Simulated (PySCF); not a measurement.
How methods differ on the ionisation energy of Bk⁵⁵⁺

Bk⁵⁵⁺ [Kr] 4d6 (5D) → Bk⁵⁶⁺ [Kr] 4d5 (6S), as a difference of total energies. Calculation: PySCF 2.14, in an uncontracted even-tempered set (18 s from 8 bohr⁻², ratio 2.5; 14 p from 10 bohr⁻², ratio 2.5; 8 d from 10 bohr⁻², ratio 2.5; 4 f from 46 bohr⁻², ratio 2.7; 3 g from 69 bohr⁻², ratio 2.7); scalar relativity by spin-free X2C-1e. Correlated levels: outer shells: [Ar] 3d10 frozen; virtual orbitals above 40 to 60 times the deepest correlated orbital energy dropped. The calculations carry no spin-orbit coupling.

| method | ionisation energy (eV) |
| --- | --- |
| UHF | 3413.0 |
| MP2 (outer shells) | 3413.3 |
| SCS-MP2 (outer shells) | 3413.5 |
| CCSD (outer shells) | 3413.3 |
| CCSD(T) (outer shells) | 3413.3 |

Spin-orbit coupling is strong in these open shells (close to jj coupling). The scalar numbers leave it out and a first-order estimate fails, so it can dominate the gap to the real levels.

Breit and QED terms and the two-electron picture change are absent.

For comparison: 3393 ± 5 eV (theoretical estimate listed by NIST; NIST Atomic Spectra Database, ionization energies).
